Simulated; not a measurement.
Problem. These are the eigenvalues of the occupied orbitals of an atom or ion with whole-number occupations (Ry). Method: scalar-relativistic Kohn-Sham, LB94 model potential, spin-polarised, spherical densities, finite nucleus; Fermi nuclear charge, rms radius of each element as measured or else 0.836 A^(1/3) + 0.57 fm; computed with a radial shooting solver on a logarithmic mesh with Libxc functionals.

| orbital | eigenvalue |
|---|---|
| 1s down | -7998.385 |
| 1s up | -7998.384 |
| 2s down | -1567.924 |
| 2s up | -1567.905 |
| 2p down | -1335.464 |
| 2p up | -1335.448 |
| 3s up | -473.0376 |
| 3s down | -472.9804 |
| 3p up | -407.7660 |
| 3p down | -407.6788 |
| 3d up | -348.4059 |
| 3d down | -348.3580 |
| 4s up | -190.9679 |
| 4s down | -190.2374 |
| 4p up | -168.4562 |
| 4p down | -167.7694 |
| 4d up | -145.4602 |
| 4d down | -144.7872 |
| 4f up | -122.3400 |

Which element is it, and in what charge state? The configuration may be excited. Open shells, if any, are filled with parallel spins first.

Solution. Z = 89, actinium, charge +38: Ac38+ in [Kr] 4d10 4f5. The list shows which subshells hold electrons but not how many an open one holds; the 1s level, -3999.2 hartree, gives Z - s = 89.4 by -(Z - s)^2/2, which with screening and relativity narrows Z to a few neighbours, and the depths of the outer levels then fix element, charge and occupations together.

Time and hardware: the run behind this needed 0.22 s on one thread (processor not recorded).
